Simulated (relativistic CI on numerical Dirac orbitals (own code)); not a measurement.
Radial Dirac CI calculation of P XII.

Command:

```sh
python run_levels.py task.json out
```

Input:

```
atom P  Z=15  charge=11  electrons=4
nucleus A=31  rms_radius_fm=3.1889
hamiltonian dirac-coulomb  breit=on  qed=off  c_scale=1
orbitals kli  potential=per-configuration
slater_scale 0.6
correlation none
mixing on
grid step=0.008 r_max=8.6
scf mixing=0.4 start=green max_iterations=150 tolerance=2e-08 node_fill=0.05
configurations
  [He] 2s2
  [He] 2s 2p
  [He] 2p2
  [He] 2p 3s
  [He] 2p 3p
end
```

Output:

```
SCF 1: [He] 2s2
 iter      energy (Ha)   residual   last orbital (Ha)
    1      -258.633947   1.13e+00    -24.10956
    2      -259.055726   6.68e-01    -22.52676
    3      -259.282429   8.25e-03    -20.43673
    4      -259.282355   2.65e-03    -20.43176
    5      -259.282370   1.64e-05    -20.42239
    6      -259.282371   1.78e-06    -20.42247
    7      -259.282371   7.00e-08    -20.42246
    8      -259.282371   4.50e-10    -20.42246
SCF 2: [He] 2s 2p
 iter      energy (Ha)   residual   last orbital (Ha)
    1      -257.576962   1.16e+00    -23.88584
    2      -258.095830   6.81e-01    -21.98966
    3      -258.372173   1.60e-02    -19.59234
    4      -258.372250   6.10e-03    -19.53912
    5      -258.372281   8.25e-05    -19.50649
    6      -258.372281   1.25e-05    -19.50676
    7      -258.372281   3.05e-07    -19.50676
    8      -258.372281   1.44e-08    -19.50676
SCF 3: [He] 2p2
 iter      energy (Ha)   residual   last orbital (Ha)
    1      -256.074182   1.23e+00    -23.88584
    2      -256.727129   7.21e-01    -21.83604
    3      -257.070767   1.45e-02    -19.21804
    4      -257.070966   4.93e-03    -19.22484
    5      -257.070985   4.41e-05    -19.20526
    6      -257.070984   7.64e-06    -19.20549
    7      -257.070984   1.65e-07    -19.20548
    8      -257.070984   3.78e-09    -19.20548
SCF 4: [He] 2p 3s
 iter      energy (Ha)   residual   last orbital (Ha)
    1      -246.010922   1.13e+00     -9.56600
    2      -246.349029   6.65e-01     -9.17080
    3      -246.510516   7.19e-03     -8.66033
    4      -246.511061   2.55e-03     -8.65075
    5      -246.511072   4.53e-05     -8.64441
    6      -246.511073   2.67e-06     -8.64444
    7      -246.511073   7.67e-07     -8.64443
    8      -246.511073   5.33e-09     -8.64443
SCF 5: [He] 2p 3p
 iter      energy (Ha)   residual   last orbital (Ha)
    1      -245.647245   1.14e+00     -9.41269
    2      -246.012298   6.69e-01     -8.93850
    3      -246.182822   7.16e-03     -8.33345
    4      -246.183427   2.37e-03     -8.32215
    5      -246.183414   4.96e-05     -8.31515
    6      -246.183416   2.25e-06     -8.31518
    7      -246.183416   3.42e-07     -8.31517
    8      -246.183416   6.07e-09     -8.31517
orbital energies (Ha): 1s -96.0103  2s -20.4225
configuration averages (Ha): Dirac-Coulomb, Breit, QED
  2s2                           -259.282371    0.049479    0.000000
  2s 2p                         -258.372281    0.049657    0.000000
  2p2                           -257.070984    0.050296    0.000000
  2p 3s                         -246.511073    0.047111    0.000000
  2p 3p                         -246.183416    0.047235    0.000000
levels: no., configuration, term, J, E (cm-1), weight
   1 2s2                    1S   0                0.0  0.97
   2 2s 2p                  3P*  0           181313.8  1.00
   3 2s 2p                  3P*  1           184424.0  1.00
   4 2s 2p                  3P*  2           191641.2  1.00
   5 2s 2p                  1P*  1           296341.8  1.00
   6 2p2                    3P   0           475711.8  0.99
   7 2p2                    3P   1           480027.5  1.00
   8 2p2                    3P   2           485823.0  0.98
   9 2p2                    1D   2           519333.1  0.98
  10 2p2                    1S   0           588075.0  0.97
  11 2p 3s                  3P*  0          2807989.3  1.00
  12 2p 3s                  3P*  1          2809949.8  0.91
  13 2p 3s                  3P*  2          2818987.9  1.00
  14 2p 3s                  1P*  1          2827810.6  0.91
lowest total energy -259.303483 Ha
end: converged
```

Against the reference input this run has: Slater scale 0.6, QED terms off, grid step 0.008. The reference run ends at -259.360414 Ha with Breit and QED terms.
